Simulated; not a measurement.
A set of 12 reactions (substitution), with CCSD(T)/CBS values in kJ/mol:

```json
{"reaction": "`COC(F)S` + NH₃ → `NC(F)S` + CH₃OH", "ΔE": "6.9"}
{"reaction": "`CNC(=N)[SiH3]` + `N[SiH](N)O` → `CN[SiH](N)O` + `N=C(N)[SiH3]`", "ΔE": "28.3"}
{"reaction": "`CCCCCC1CCCC1` + `[OH][AlH2]` → `CCC[O][AlH2]` + `CCC1CCCC1`", "ΔE": "45.0"}
{"reaction": "`Fc1cccc(C(F)(F)F)c1` + H–F → `Fc1cccc(F)c1` + `FC(F)F`", "ΔE": "55.4"}
{"reaction": "`CCB(C)N` + `CBO` → `CBOCC` + `CBN`", "ΔE": "69.8"}
{"reaction": "`O=C=NC[SiH3]` + `BCO` → `BCOC[SiH3]` + `N=C=O`", "ΔE": "17.3"}
{"reaction": "`CO[SiH2]CO` + `N=C[SeH]` → `C[Se]C=N` + `OC[SiH2]O`", "ΔE": "-58.0"}
{"reaction": "`Ic1cccs1` + HCl → `Clc1cccs1` + HI", "ΔE": "26.4"}
{"reaction": "`C=C(F)[CH2][InH2]` + `[OH][GeH3]` → `[GeH3][O][CH2][InH2]` + `C=CF`", "ΔE": "101.1"}
{"reaction": "`OC[SiH2]P` + `C[SiH2]O` → `C[SiH2]OCO` + `[SiH3]P`", "ΔE": "28.3"}
{"reaction": "`C[SiH2][CH2][AlH][F]` + HBr → `C[SiH2]CBr` + `[F][AlH2]`", "ΔE": "75.0"}
{"reaction": "`[SiH3]C(Br)C=S` + HBr → `[SiH3]C(Br)Br` + `C=S`", "ΔE": "54.8"}
```

Calculated with an electronic-structure code (gas phase, PBE0-D4/def2-TZVP geometries, no zero-point term in ΔE). CCSD(T)/CBS is the MP2 limit (def2-TZVPP, def2-QZVPP) plus CCSD(T) − MP2 in def2-TZVPP, frozen cores. This one scheme is used for every species. Functionals use def2-TZVPP. B3LYP here is the variant with VWN-RPA as its local correlation; programs differ in this. Elements past krypton have def2 core potentials. For Br, Ge, I, In, Se outer-core shells are correlated without core-valence functions, which leaves a few kJ/mol of doubt a bond. Scalar relativity is left out up to krypton. One conformer a species, not always the lowest. Close contacts that the SMILES don't draw, and that count in the energies: O···B 1.68 Å in `BCO`.

Problem. Give the mean, mean absolute and largest difference (level minus CCSD(T)/CBS, kJ/mol) for: PBE-D4, PBE0-D4, B2PLYP, PBE, r2SCAN, PBE0, B3LYP, HF/def2-TZVPP, SCS-MP2/def2-TZVPP, CCSD/def2-TZVPP, MP2/def2-QZVPP, SCS-MP2/def2-QZVPP, HF/CBS(def2), MP2/CBS(def2). (Best estimate.)

Solution. The calculation gave: 
```csv
level,mean,mean absolute,largest
PBE-D4,-3.0,5.8,-17.7
PBE0-D4,-2.0,5.0,-13.5
B2PLYP,-4.6,5.4,-17.0
PBE,-5.0,7.4,-25.0
r2SCAN,-2.8,5.9,-18.8
PBE0,-3.9,6.5,-20.0
B3LYP,-8.4,9.7,-28.8
HF/def2-TZVPP,-12.7,15.2,-32.7
SCS-MP2/def2-TZVPP,-1.2,2.5,-6.4
CCSD/def2-TZVPP,-2.5,3.6,-7.7
MP2/def2-QZVPP,3.9,5.2,9.7
SCS-MP2/def2-QZVPP,-0.5,1.9,-4.2
HF/CBS(def2),-12.6,15.2,-32.7
MP2/CBS(def2),4.3,6.0,9.4
```

The largest T1 diagnostic in the set is 0.018, for `N=C=O` (customary mark 0.02).

CCSD(T)/CBS is a level of theory with its own doubt, and the functionals carry their triple-zeta basis error, so these figures describe this set and don't rank the functionals.

Wall-clock times of runs on species here (2 to 30 atoms): PBE0-D4/def2-TZVPP single point (47 runs), 0.15 to 6 s each on 2 to 4 threads, plus one NVIDIA H100 GPU for 4 of the runs; CCSD(T)/def2-QZVPP single point (14 runs), 0.75 to 87 s each on 2 to 4 threads, plus one NVIDIA H100 GPU for 2 of the runs; MP2/def2-QZVPP single point (33 runs), 3.5 to 46 s each on 2 to 4 threads, plus one NVIDIA H100 GPU for 5 of the runs; PBE0-D4/def2-TZVP vibrational analysis (42 runs), 1.2 s to 5 min each on 2 to 4 threads, plus one NVIDIA H100 GPU for 3 of the runs. They ran on various AMD EPYC, Arm Neoverse and Intel Xeon processors (where recorded). Some hosts and some GPUs were shared, and the program was a development build.
